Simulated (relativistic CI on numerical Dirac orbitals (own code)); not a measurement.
## Rg XXXV: computed level list

Calculated at this level of theory: Dirac-Coulomb-Breit CI, orbitals from a KLI potential per configuration, QED by a radiative potential, unscaled Slater integrals (own radial code, finite nucleus).

Configurations in the expansion (outside the closed core [Kr] 4d10): 4f¹⁴5s²5p⁶5d⁹, 4f¹⁴5s²5p⁶5d⁸5f, 4f¹⁴5s²5p⁵5d¹⁰, 4f¹⁴5s²5p⁶5d⁸6s, 4f¹⁴5s²5p⁶5d⁸5g, 4f¹⁴5s²5p⁵5d⁹5f, 4f¹⁴5s5p⁶5d¹⁰, 4f¹⁴5s²5p⁶5d⁷5f6s, 4f¹⁴5s²5p⁶5d⁸6p, 4f¹⁴5s²5p⁵5d⁹5g, 4f¹⁴5s5p⁶5d⁹5f, 4f¹⁴5s²5p⁶5d⁷6s6p, 4f¹⁴5s²5p⁶5d⁸6d, 4f¹⁴5s²5p⁶5d⁷5f5g, 4f¹⁴5s²5p⁵5d⁹6s, 4f¹⁴5s5p⁶5d⁹5g, 4f¹⁴5s²5p⁶5d⁸6f, 4f¹⁴5s²5p⁶5d⁸7s, 4f¹⁴5s²5p⁵5d⁹6p, 4f¹⁴5s²5p⁶5d⁸7p, 4f¹³5s²5p⁶5d¹⁰, 4f¹⁴5p⁶5d¹⁰5f, 4f¹⁴5p⁶5d¹⁰6p, 4f¹⁴5s²5p⁶5d⁷6s², 4f¹⁴5s²5p⁶5d⁶5f6s², 4f¹⁴5s²5p⁶5d⁶5g6s², 4f¹⁴5s²5p⁵5d⁷5f6s², 4f¹⁴5p⁶5d¹⁰6s, 4f¹⁴5p⁵5d¹⁰5f6s, 4f¹⁴5p⁶5d¹⁰5g, 4f¹⁴5p⁵5d¹⁰5f5g, 4f¹⁴5p⁶5d⁹6s², 4f¹⁴5p⁶5d⁸5f6s², 4f¹⁴5p⁵5d¹⁰6s², 4f¹⁴5p⁶5d⁸5g6s², 4f¹⁴5p⁵5d⁹5f6s². Double excitations out of closed p, d and f shells are left out; levels of such configurations are missing from the list, as are those of other unlisted configurations, and high levels can miss mixing partners.

The lowest level is 4f¹⁴5s²5p⁶5d⁹ ²D5/2, with 100 % of that term; Hund's rules for 4f¹⁴5s²5p⁶5d⁹ give ²D with J = 5/2, in agreement.

| No. | Configuration | Term | J | E (eV) | % | Lifetime (s) | jj configuration (%) |
| --- | --- | --- | --- | --- | --- | --- | --- |
| 1 | 4f¹⁴5s²5p⁶5d⁹ | ²D | 5/2 | 0.000 | 100 |  | 5d5/2^5 (100) |
| 2 | 4f¹⁴5s²5p⁶5d⁹ | ²D | 3/2 | 35.401 | 100 | 2.67e-06 | 5d3/2^3 5d5/2^6 (100) |
| 3 | 4f¹⁴5s²5p⁶5d⁸5f | ⁴P° | 3/2 | 193.325 | 28 | 4.59e-10 | 5d5/2^4 5f5/2 (79) |
| 4 | 4f¹⁴5s²5p⁶5d⁸5f | ⁴D° | 5/2 | 193.460 | 27 | 1.03e-09 | 5d5/2^4 5f5/2 (99) |
| 5 | 4f¹⁴5s²5p⁶5d⁸5f | ⁴F° | 7/2 | 194.972 | 43 | 9.40e-09 | 5d5/2^4 5f5/2 (92) |
| 6 | 4f¹⁴5s²5p⁶5d⁸5f | ²I° | 13/2 | 197.122 | 43 |  | 5d5/2^4 5f5/2 (99) |
| 7 | 4f¹⁴5s²5p⁶5d⁸5f | ⁴G° | 9/2 | 197.550 | 35 | 2.68e-04 | 5d5/2^4 5f5/2 (95) |
| 8 | 4f¹⁴5s²5p⁶5d⁸5f | ²F° | 5/2 | 197.640 | 38 | 9.88e-10 | 5d5/2^4 5f5/2 (92) |
| 9 | 4f¹⁴5s²5p⁶5d⁸5f | ⁴H° | 11/2 | 198.670 | 38 | 7.08e-03 | 5d5/2^4 5f5/2 (96) |
| 10 | 4f¹⁴5s²5p⁵5d¹⁰ | ²P° | 3/2 | 199.198 | 48 | 5.39e-11 | 5p3/2^3 (48) |
| 11 | 4f¹⁴5s²5p⁶5d⁸5f | ²G° | 7/2 | 200.226 | 33 | 2.52e-09 | 5d5/2^4 5f5/2 (93) |
| 12 | 4f¹⁴5s²5p⁶5d⁸5f | ²D° | 3/2 | 200.494 | 51 | 4.70e-09 | 5d5/2^4 5f5/2 (92) |
| 13 | 4f¹⁴5s²5p⁶5d⁸5f | ²H° | 9/2 | 202.107 | 37 | 8.17e-04 | 5d5/2^4 5f5/2 (96) |
| 14 | 4f¹⁴5s²5p⁶5d⁸5f | ²P° | 1/2 | 202.546 | 47 | 3.13e-09 | 5d5/2^4 5f5/2 (97) |
| 15 | 4f¹⁴5s²5p⁶5d⁸5f | ⁴I° | 15/2 | 204.036 | 83 | 4.55e-04 | 5d5/2^4 5f7/2 (99) |
| 16 | 4f¹⁴5s²5p⁶5d⁸5f | ²P° | 1/2 | 204.316 | 48 | 8.01e-10 | 5d5/2^4 5f7/2 (97) |
| 17 | 4f¹⁴5s²5p⁶5d⁸5f | ²G° | 9/2 | 204.715 | 53 | 8.94e-06 | 5d5/2^4 5f7/2 (94) |
| 18 | 4f¹⁴5s²5p⁶5d⁸5f | ⁴H° | 13/2 | 205.614 | 68 | 3.75e-04 | 5d5/2^4 5f7/2 (99) |
| 19 | 4f¹⁴5s²5p⁶5d⁸5f | ²F° | 7/2 | 207.164 | 48 | 3.96e-09 | 5d5/2^4 5f7/2 (94) |
| 20 | 4f¹⁴5s²5p⁶5d⁸5f | ²F° | 5/2 | 207.610 | 47 | 1.78e-08 | 5d5/2^4 5f5/2 (83) |
| 21 | 4f¹⁴5s²5p⁶5d⁸5f | ²H° | 11/2 | 207.763 | 47 | 1.58e-04 | 5d5/2^4 5f7/2 (96) |
| 22 | 4f¹⁴5s²5p⁶5d⁸5f | ²G° | 9/2 | 210.538 | 45 | 1.06e-04 | 5d5/2^4 5f7/2 (97) |
| 23 | 4f¹⁴5s²5p⁶5d⁸5f | ⁴G° | 11/2 | 212.237 | 50 | 1.14e-04 | 5d5/2^4 5f7/2 (99) |
| 24 | 4f¹⁴5s²5p⁶5d⁸5f | ²D° | 5/2 | 212.659 | 43 | 2.90e-09 | 5d5/2^4 5f7/2 (82) |
| 25 | 4f¹⁴5s²5p⁶5d⁸5f | ²P° | 3/2 | 213.648 | 40 | 5.06e-10 | 5d5/2^4 5f7/2 (92) |
| 26 | 4f¹⁴5s²5p⁶5d⁸5f | ²D° | 3/2 | 215.460 | 26 | 2.70e-12 | 5d5/2^4 5f7/2 (54) |
| 27 | 4f¹⁴5s²5p⁶5d⁸5f | ²F° | 7/2 | 217.674 | 32 | 3.61e-12 | 5d5/2^4 5f7/2 (75) |
| 28 | 4f¹⁴5s²5p⁶5d⁸5f | ²F° | 7/2 | 217.839 | 32 | 5.22e-12 | 5d5/2^4 5f7/2 (83) |
| 29 | 4f¹⁴5s²5p⁶5d⁸5f | ²F° | 5/2 | 217.866 | 25 | 1.97e-12 | 5d5/2^4 5f7/2 (65) |
| 30 | 4f¹⁴5s²5p⁶5d⁸5f | ⁴F° | 3/2 | 227.156 | 76 | 1.46e-08 | 5d3/2^3 5d5/2^5 5f5/2 (97) |
| 31 | 4f¹⁴5s²5p⁶5d⁸5f | ⁴D° | 1/2 | 229.251 | 45 | 1.72e-09 | 5d3/2^3 5d5/2^5 5f5/2 (96) |
| 32 | 4f¹⁴5s²5p⁶5d⁸5f | ⁴F° | 5/2 | 229.764 | 37 | 1.80e-10 | 5d3/2^3 5d5/2^5 5f5/2 (93) |
| 33 | 4f¹⁴5s²5p⁶5d⁸5f | ⁴D° | 3/2 | 231.219 | 35 | 3.03e-10 | 5d3/2^3 5d5/2^5 5f5/2 (94) |
| 34 | 4f¹⁴5s²5p⁶5d⁸5f | ⁴I° | 11/2 | 231.278 | 62 | 2.17e-06 | 5d3/2^3 5d5/2^5 5f5/2 (98) |
| 35 | 4f¹⁴5s²5p⁶5d⁸5f | ⁴H° | 9/2 | 231.584 | 46 | 2.15e-06 | 5d3/2^3 5d5/2^5 5f5/2 (97) |
| 36 | 4f¹⁴5s²5p⁶5d⁸5f | ⁴H° | 7/2 | 231.998 | 34 | 1.52e-10 | 5d3/2^3 5d5/2^5 5f5/2 (97) |
| 37 | 4f¹⁴5s²5p⁶5d⁸5f | ²K° | 13/2 | 233.432 | 78 | 8.03e-06 | 5d3/2^3 5d5/2^5 5f5/2 (98) |
| 38 | 4f¹⁴5s²5p⁶5d⁸5f | ²G° | 9/2 | 234.246 | 32 | 3.93e-06 | 5d3/2^3 5d5/2^5 5f5/2 (96) |
| 39 | 4f¹⁴5s²5p⁶5d⁸6s | ⁴F | 9/2 | 234.345 | 85 | 1.13e-07 | 5d5/2^4 6s (99) |
| 40 | 4f¹⁴5s²5p⁶5d⁸5f | ²D° | 5/2 | 234.553 | 38 | 3.63e-09 | 5d3/2^3 5d5/2^5 5f5/2 (95) |
| 41 | 4f¹⁴5s²5p⁶5d⁸5f | ⁴D° | 1/2 | 235.235 | 59 | 3.50e-10 | 5d3/2^3 5d5/2^5 5f5/2 (86) |
| 42 | 4f¹⁴5s²5p⁶5d⁸5f | ²F° | 7/2 | 235.925 | 47 | 1.30e-10 | 5d3/2^3 5d5/2^5 5f5/2 (91) |
| 43 | 4f¹⁴5s²5p⁶5d⁸6s | ²F | 7/2 | 236.647 | 59 | 9.25e-09 | 5d5/2^4 6s (99) |
| 44 | 4f¹⁴5s²5p⁶5d⁸6s | ²D | 5/2 | 237.732 | 47 | 2.59e-08 | 5d5/2^4 6s (100) |
| 45 | 4f¹⁴5s²5p⁶5d⁸5f | ⁴D° | 3/2 | 237.907 | 53 | 1.64e-10 | 5d3/2^3 5d5/2^5 5f5/2 (89) |
| 46 | 4f¹⁴5s²5p⁶5d⁸5f | ⁴F° | 9/2 | 237.951 | 48 | 3.19e-06 | 5d3/2^3 5d5/2^5 5f7/2 (95) |
| 47 | 4f¹⁴5s²5p⁶5d⁸5f | ⁴G° | 5/2 | 238.599 | 28 | 9.42e-11 | 5d3/2^3 5d5/2^5 5f5/2 (84) |
| 48 | 4f¹⁴5s²5p⁶5d⁸6s | ²D | 3/2 | 238.869 | 50 | 1.11e-08 | 5d5/2^4 6s (99) |
| 49 | 4f¹⁴5s²5p⁶5d⁸5f | ²P° | 1/2 | 239.081 | 35 | 1.40e-10 | 5d3/2^3 5d5/2^5 5f7/2 (91) |
| 50 | 4f¹⁴5s²5p⁶5d⁸5f | ²G° | 7/2 | 239.301 | 26 | 2.54e-10 | 5d3/2^3 5d5/2^5 5f5/2 (55) |
| 51 | 4f¹⁴5s²5p⁶5d⁸5f | ⁴I° | 13/2 | 239.440 | 55 | 1.98e-06 | 5d3/2^3 5d5/2^5 5f7/2 (99) |
| 52 | 4f¹⁴5s²5p⁶5d⁸5f | ²I° | 11/2 | 239.487 | 59 | 4.84e-06 | 5d3/2^3 5d5/2^5 5f5/2 (79) |
| 53 | 4f¹⁴5s²5p⁶5d⁸5f | ²G° | 7/2 | 240.130 | 38 | 5.59e-10 | 5d3/2^3 5d5/2^5 5f7/2 (55) |
| 54 | 4f¹⁴5s²5p⁶5d⁸5f | ²D° | 3/2 | 240.138 | 34 | 2.38e-10 | 5d3/2^3 5d5/2^5 5f7/2 (96) |
| 55 | 4f¹⁴5s²5p⁶5d⁸5f | ²H° | 9/2 | 240.702 | 45 | 4.69e-06 | 5d3/2^3 5d5/2^5 5f5/2 (85) |
| 56 | 4f¹⁴5s²5p⁶5d⁸5f | ²H° | 11/2 | 240.952 | 32 | 2.40e-06 | 5d3/2^3 5d5/2^5 5f7/2 (79) |
| 57 | 4f¹⁴5s²5p⁶5d⁸5f | ⁴D° | 5/2 | 241.045 | 36 | 1.60e-10 | 5d3/2^3 5d5/2^5 5f7/2 (89) |
| 58 | 4f¹⁴5s²5p⁶5d⁸5f | ²K° | 15/2 | 241.891 | 83 | 7.35e-06 | 5d3/2^3 5d5/2^5 5f7/2 (99) |
| 59 | 4f¹⁴5s²5p⁶5d⁸5f | ²G° | 7/2 | 242.517 | 34 | 4.61e-09 | 5d3/2^3 5d5/2^5 5f7/2 (94) |
| 60 | 4f¹⁴5s²5p⁶5d⁸5f | ²F° | 5/2 | 243.150 | 57 | 2.64e-10 | 5d3/2^3 5d5/2^5 5f7/2 (94) |
| 61 | 4f¹⁴5s²5p⁶5d⁸5f | ⁴G° | 11/2 | 243.511 | 38 | 3.23e-06 | 5d3/2^3 5d5/2^5 5f7/2 (99) |
| 62 | 4f¹⁴5s²5p⁶5d⁸5f | ²H° | 9/2 | 244.107 | 39 | 2.62e-06 | 5d3/2^3 5d5/2^5 5f7/2 (87) |
| 63 | 4f¹⁴5s²5p⁶5d⁸6s | ²S | 1/2 | 244.854 | 52 | 1.43e-08 | 5d5/2^4 6s (99) |
| 64 | 4f¹⁴5s²5p⁶5d⁸5f | ²D° | 3/2 | 246.389 | 55 | 3.45e-10 | 5d3/2^3 5d5/2^5 5f7/2 (89) |
| 65 | 4f¹⁴5s²5p⁶5d⁸5f | ⁴G° | 9/2 | 247.241 | 52 | 2.60e-06 | 5d3/2^3 5d5/2^5 5f7/2 (98) |
| 66 | 4f¹⁴5s²5p⁶5d⁸5f | ⁴D° | 7/2 | 247.595 | 50 | 4.13e-08 | 5d3/2^3 5d5/2^5 5f7/2 (98) |
| 67 | 4f¹⁴5s²5p⁶5d⁸5f | ²I° | 13/2 | 247.926 | 86 | 6.10e-06 | 5d3/2^3 5d5/2^5 5f7/2 (98) |
| 68 | 4f¹⁴5s²5p⁶5d⁸5f | ²D° | 5/2 | 248.696 | 53 | 1.48e-10 | 5d3/2^3 5d5/2^5 5f7/2 (93) |
| 69 | 4f¹⁴5s²5p⁶5d⁸5f | ²G° | 9/2 | 248.941 | 62 | 4.24e-06 | 5d3/2^3 5d5/2^5 5f7/2 (98) |
| 70 | 4f¹⁴5s²5p⁶5d⁸5f | ²H° | 11/2 | 248.980 | 69 | 5.92e-06 | 5d3/2^3 5d5/2^5 5f7/2 (98) |

Energies count from the lowest computed level; ° marks odd parity; lifetimes are radiative, by E1, M1, E2, M2, E3 decay to levels of this space only; some are left blank where a channel outside the calculation adds to the decay or the decay crosses a small, uncertain gap. Filled j subshells are mostly left out of the jj labels.

The mean weight of the leading LS term, summed over parents, in these 70 levels is 49 %, and that of the leading jj configuration (from the same eigenvectors) 91 %, so jj coupling describes them better and the LS labels are nominal.

At this charge energies of transitions that change n are usually good to better than 1 %, and those within a shell (Δn = 0) to a few per cent.

LS names give the leading component of a level, which can be under half, so a name can repeat, a term be missing and a line seem to break the LS rules.

Cost: the run behind this took 11 s of wall time on one thread of Arm Neoverse V2. The host was shared with other jobs, which can slow a run.
